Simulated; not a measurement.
Species: the thorium ion Th31+. Configuration: [Kr] 4d10 4f13 (the NIST ground configuration). Method: scalar-relativistic Kohn-Sham, PBEsol, spin-polarised, spherical densities, finite nucleus; open shells are filled with parallel spins first (spin-orbit coupling, left out, can overturn this in heavy ions); Fermi nuclear charge, rms radius 5.7848 fm; computed with a radial shooting solver on a logarithmic mesh with Libxc functionals. Some entries of the table are withheld. Estimate them.

orbital  occ.  eigenvalue (eV)  <r^2> (bohr^2)  <r> (bohr)
1s down     1        -110819.2       0.0002787     0.01411
1s up       1        -110819.2       0.0002787     0.01411
2s up       1        -21306.22        0.004173     0.05923
2s down     1        -21306.16        0.004173     0.05923
2p up       3        -17998.17        0.003686     0.05485
2p down     3        -17998.12        0.003686     0.05484
3s up       1        -6011.926         0.02665      0.1526
3s down     1        -6010.734         0.02665      0.1526
3p up       3        -5086.701         0.02830      0.1562
3p down     3        -5085.452         0.02830      0.1562
3d up       5        -4256.519         0.02349      0.1418
3d down     5        -4255.545         0.02348      0.1418
4s up       1        -2152.523          0.1211      0.3278
4s down     1        -2150.765          0.1211      0.3279
4p up       3        -1844.538          0.1388      0.3500
4p down     3        -1842.887          0.1389      0.3501
4d up       5        -1526.501          0.1482         (1)
4d down     5        -1524.875          0.1483         (2)
4f up       7        -1189.667          0.1404      0.3486
4f down     6        -1187.847          0.1406      0.3488
5s up       0        -1049.863          0.4342      0.6245
5s down     0        -1049.025          0.4346      0.6248
5p up       0        -934.0372          0.5032      0.6713
5p down     0        -933.3131          0.5038      0.6717

Answer. 
(1) 4d up <r> (bohr): 0.3596
(2) 4d down <r> (bohr): 0.3597

Timing: the run behind this took 0.23 s of wall time on one thread (processor not recorded).
